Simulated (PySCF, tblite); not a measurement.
Isomers of C5H7OP, one GFN2-xTB conformer each. Single-point energies are computed at PBE0/pcSseg-1 (PySCF, gas phase, no added dispersion term), electronic only.

```tsv
SMILES	GFN2-xTB relative energy (kcal/mol)
CPc1ccco1	13.7
CC1=CC=C[P@H]1=O	0.0
O=P1(C2CC2)C=C1	56.4
C#C[P@@]1(=O)C[C@@H]1C	50.9
O=C=PC1CCC1	39.1
C#CP(C)C(C)=O	60.1
CPc1ccoc1	15.3
C#C[P@@](C)(=O)C=C	41.4
```

Conformers: `[CH3:1][PH:2][c:3]1[cH:4][cH:5][cH:6][o:7]1` with C1–P2–C3–C4 -112°; `[O:1]=[P:2]1([CH:3]2[CH2:4][CH2:5]2)[CH:6]=[CH:7]1` with O1–P2–C3–C4 -33°; `[O:1]=[C:2]=[P:3][CH:4]1[CH2:5][CH2:6][CH2:7]1` with C2–P3–C4–C5 54°, P3–C4–C5–C6 -137°, C4–C5–C6–C7 12°, C5–C6–C7–C4 -12°, P3–C4–C7–C6 137°; `[CH:1]#[C:2][P:3]([CH3:4])[C:5]([CH3:6])=[O:7]` with C2–P3–C5–C6 53°; `[CH3:1][PH:2][c:3]1[cH:4][cH:5][o:6][cH:7]1` with C1–P2–C3–C4 -72°; `[CH:1]#[C:2][P@@:3]([CH3:4])(=[O:5])[CH:6]=[CH2:7]` with C2–P3–C6–C7 -130°.

Question: What does PBE0/pcSseg-1 give for the same structures?

Answer: 
```
                SMILES  PBE0/pcSseg-1 E (Eh)  PBE0/pcSseg-1 (kcal/mol)  GFN2-xTB (kcal/mol)  point group
      CC1=CC=C[P@H]1=O            -610.80145                       0.0                  0.0           C1
             CPc1ccco1            -610.80036                       0.7                 13.7           C1
             CPc1ccoc1            -610.80003                       0.9                 15.3           C1
           O=C=PC1CCC1            -610.77625                      15.8                 39.1           Cs
         C#CP(C)C(C)=O            -610.75460                      29.4                 60.1           C1
    C#C[P@@](C)(=O)C=C            -610.75336                      30.2                 41.4           C1
       O=P1(C2CC2)C=C1            -610.74085                      38.0                 56.4           Cs
C#C[P@@]1(=O)C[C@@H]1C            -610.73205                      43.6                 50.9           C1
```

Both levels put the same isomer lowest; measured from each level's own lowest isomer, the values differ by up to 30.7 kcal/mol (C#CP(C)C(C)=O: 60.1 against 29.4). As drawn, the lowest has a C=C bond outside aromatic rings, which the highest lacks; the highest has a three-membered ring and a C≡C bond, which the lowest lacks. Neighbours under 2.5 kcal/mol apart (CC1=CC=C[P@H]1=O and CPc1ccco1; CPc1ccco1 and CPc1ccoc1; C#CP(C)C(C)=O and C#C[P@@](C)(=O)C=C) can change places with a better method, another conformer or zero-point energy.

Question: Which frontier levels, dipoles and rotational constants go with these structures?

Answer: 
```csv
SMILES,"HOMO (eV, PBE0/pcSseg-1)",LUMO (eV),dipole (D),"A, B, C (MHz)"
CC1=CC=C[P@H]1=O,-7.07,-2.08,4.18,"2851, 2726, 1494"
CPc1ccco1,-6.25,-0.05,1.52,"5440, 1449, 1313"
CPc1ccoc1,-6.45,0.13,1.15,"5520, 1374, 1248"
O=C=PC1CCC1,-6.52,-1.86,2.33,"3576, 1623, 1357"
C#CP(C)C(C)=O,-6.72,-0.95,1.99,"2779, 1998, 1356"
C#C[P@@](C)(=O)C=C,-7.91,-0.89,3.88,"2902, 1776, 1525"
O=P1(C2CC2)C=C1,-7.29,-0.70,3.87,"4690, 1709, 1513"
C#C[P@@]1(=O)C[C@@H]1C,-7.13,-0.60,4.09,"3971, 1611, 1389"
```

Question: What happens when harmonic zero-point energies from GFN2-xTB frequencies are added?

Answer: 
```json
{"SMILES": "CC1=CC=C[P@H]1=O", "ZPE (kcal/mol)": "65.5", "electronic (kcal/mol)": "0.0", "with ZPE (kcal/mol)": "0.0"}
{"SMILES": "CPc1ccco1", "ZPE (kcal/mol)": "65.6", "electronic (kcal/mol)": "0.7", "with ZPE (kcal/mol)": "0.8"}
{"SMILES": "CPc1ccoc1", "ZPE (kcal/mol)": "65.6", "electronic (kcal/mol)": "0.9", "with ZPE (kcal/mol)": "1.0"}
{"SMILES": "O=C=PC1CCC1", "ZPE (kcal/mol)": "68.2", "electronic (kcal/mol)": "15.8", "with ZPE (kcal/mol)": "18.5"}
{"SMILES": "C#CP(C)C(C)=O", "ZPE (kcal/mol)": "63.6", "electronic (kcal/mol)": "29.4", "with ZPE (kcal/mol)": "27.5"}
{"SMILES": "C#C[P@@](C)(=O)C=C", "ZPE (kcal/mol)": "63.6", "electronic (kcal/mol)": "30.2", "with ZPE (kcal/mol)": "28.2"}
{"SMILES": "O=P1(C2CC2)C=C1", "ZPE (kcal/mol)": "65.9", "electronic (kcal/mol)": "38.0", "with ZPE (kcal/mol)": "38.4"}
{"SMILES": "C#C[P@@]1(=O)C[C@@H]1C", "ZPE (kcal/mol)": "65.1", "electronic (kcal/mol)": "43.6", "with ZPE (kcal/mol)": "43.2"}
```

The zero-point energies span 4.6 kcal/mol. The order is unchanged.

Wall-clock times with 14 atoms in the input, where recorded: PBE0/pcSseg-1 NMR shielding in PySCF (8 runs), 19 to 57 s each. They ran on one thread of Arm Neoverse N1 (where recorded). Each time covers all that its run computed. Some hosts were shared, so the times are rough.
